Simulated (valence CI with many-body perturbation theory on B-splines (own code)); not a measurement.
# Fm19+: one-electron terms

Method: valence CI with perturbative core correlation (CI+MBPT): three valence electrons over a frozen Dirac-Fock core [Xe] 4f14 5d10, radial functions for each j: 7 s, 7 p, 7 d, 7 f, 4 g, 2 h, with the one-electron correlation potential Σ1, the two-electron term Σ2, the three-electron term Σ3, Breit, model QED; selected CI, second order for the rest, scaled by the run's own slope (own B-spline code, finite nucleus).

No measured spectrum was set against this ion. As an estimate, terms of the open shell hold to a few per cent of their energy, and close levels can change places; configurations with another count of f electrons can be misplaced by thousands of cm⁻¹. Excitations out of the core, of the other parity, are not computed and may begin above about 115 eV (a cautious bound); beyond it only levels of the ground parity were kept, without lifetimes.

These are the spectroscopic orbitals of the CI (the correlating ones are not listed), shaped by the core and the other valence electrons. h is the expectation value of the core's Dirac-Fock operator, without the valence repulsion; Σ1 is computed up to l = 3 at one energy for each symmetry, that of its lowest orbital but kept below the first core excitation, so for empty shells it is not the orbital's own correlation shift; Breit and QED include the response of the core.

```tsv
Orbital	h (hartree)	Σ1 (cm⁻¹)	Breit (cm⁻¹)	QED (cm⁻¹)	⟨r⟩ (bohr)
6s1/2	-16.657	-24412	3019	2813	1.043
7s1/2	-10.273	-7825	1460	1322	1.681
8s1/2	-7.0128	-3631	772	707	2.479
6p1/2	-15.393	-24184	4729	356	1.088
7p1/2	-9.6375	-7722	2232	165	1.761
8p1/2	-6.6487	-3702	1213	91.8	2.579
6p3/2	-14.104	-20953	1946	433	1.194
7p3/2	-9.0111	-7138	971	214	1.887
8p3/2	-6.2897	-3501	655	122	2.730
6d3/2	-12.209	-15596	1315	-143	1.305
7d3/2	-8.014	-6112	687	-71.9	2.051
8d3/2	-5.6978	-3216	409	-42.1	2.942
6d5/2	-11.986	-14375	733	-48.1	1.332
7d5/2	-7.8977	-5776	390	-23.5	2.083
8d5/2	-5.6286	-3069	243	-13.6	2.980
5f5/2	-16.082	-22303	-52.1	-421	0.8046
6f5/2	-9.722	-9221	117	-146	1.520
5f7/2	-15.958	-21253	-781	-317	0.8145
6f7/2	-9.6649	-9105	-165	-106	1.531
5g7/2	-10.832		-674	-115	1.033
5g9/2	-10.83		-827	-102	1.034
```

Among the shells of the start configuration 5f1 6s2, Σ1 is largest in size for 6s1/2, where it is 0.67 % of h.

Lowest root of each symmetry, sizes in configuration state functions:

```
   J  Parity  Roots  Reference  Variational  Second order  Change by selected CI (cm⁻¹)  Change by second order (cm⁻¹)
 1/2    even      8         72         5591         11083                         -3815                             -1
 3/2    even     13        125         9447         20173                         -2232                             -1
 5/2    even     15        153        11482         25473                         -2385                             -1
 7/2    even     12        149        11072         27756                         -1742                             -1
 9/2    even      9        127         9744         25238                         -1947                             -1
11/2    even      5         91         7139         17631                         -1696                             -1
13/2    even      3         60         5035         12491                         -1828                             -1
 1/2     odd     13         63         6143         10619                         -2443                              0
 3/2     odd     25        114        10803         20439                         -3450                             -1
 5/2     odd     30        137        13408         27145                         -2338                             -1
 7/2     odd     30        137        13928         28106                         -2370                             -1
 9/2     odd     25        114        12369         24563                         -2241                              0
11/2     odd     17         82         9499         24064                         -2007                              0
13/2     odd      9         48         6250         16224                         -2223                             -1
15/2     odd      6         25         4543         10739                         -2521                             -1
17/2     odd      2          8         2303          6095                         -3231                             -1
```

Timing: the run behind this needed 1.9 min of wall time on one thread of Intel Xeon at 2.3 GHz. The host was shared, so the time is rough.
